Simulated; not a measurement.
input.yaml

```yaml
crystal:
  periodic: [false, false, false]
  atoms:
    - { symbol: Sn, position_ang: [-0.188264, 0.004205, 0.146866] }
    - { symbol: H, position_ang: [0.017236, 0.114763, 1.871005] }
    - { symbol: Cl, position_ang: [1.934611, -0.165552, -0.914445] }
    - { symbol: O, position_ang: [-1.153181, 1.629945, -0.475521] }
    - { symbol: H, position_ang: [-1.439609, 1.49916, -1.401948] }
    - { symbol: O, position_ang: [-1.322028, -1.509356, -0.51293] }
    - { symbol: H, position_ang: [-0.873275, -2.364591, -0.356089] }
    - { symbol: H, position_ang: [0.19191, 0.095025, 3.719762] }
magnetization:
  spin_polarized: true
  initial_magnetization: 1
basis:
  gaussian: { orbitals: def2-SVP }
hamiltonian:
  xc: pbe
relax:
  f_tol: 0.03
  max_steps: 50
output:
  orbitals: {}
```

Launched with:

```bash
$ dft run input.yaml --threads 4 --pin off --max-ram 5120MiB --backend cpu --events-out ev --progress --plain --runs-dir out
```

Hardware: 4 threads of Arm Neoverse V1 (shared host).

**Question.** Roughly how long does this run take, and how much memory?

**Answer.** 30 s, with a peak of 0.17 GiB, for 19 ionic steps.
